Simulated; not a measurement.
All-electron atom: the berkelium ion Bk89+ in [He] 2s2 2p4.

Method: scalar-relativistic Kohn-Sham, LB94 model potential, spin-polarised, spherical densities, finite nucleus; open shells are filled with parallel spins first (spin-orbit coupling, left out, can overturn this in heavy ions); Fermi nuclear charge, rms radius 5.82 fm (estimated from 0.836 A^(1/3) + 0.57 fm); computed with a radial shooting solver on a logarithmic mesh with Libxc functionals.

Energy parts (eV):
part                   energy
kinetic             652265.09
electron-nucleus  -1166860.94
Hartree              21457.02
(The LB94 potential has no energy functional, so no total or exchange-correlation energy is given.)

Orbitals (lengths in bohr, moments of r in powers of bohr; r(max) is where P^2 peaks):
| orbital | occ. | eigenvalue (eV) | r(max) |
|---|---|---|---|
| 1s down | 1 | -143265.6 | 0.007347 |
| 1s up | 1 | -143257.1 | 0.007347 |
| 2s up | 1 | -35231.47 | 0.04390 |
| 2s down | 1 | -35161.48 | 0.04391 |
| 2p up | 3 | -30614.10 | 0.03786 |
| 2p down | 1 | -30545.17 | 0.03786 |
| 3s up | 0 | -14703.21 | 0.1184 |
| 3s down | 0 | -14678.63 | 0.1185 |
| 3p up | 0 | -13362.16 | 0.1198 |
| 3p down | 0 | -13339.20 | 0.1199 |

The highest occupied level is 2p down at -30545 eV. Summed over all electrons, <r^2> = 0.01840 bohr^2, which gives a Langevin (diamagnetic) susceptibility term of -0.0146 x 10^-6 cm^3/mol.

The calculation behind this took 0.12 s (wall time) on one thread (processor not recorded).
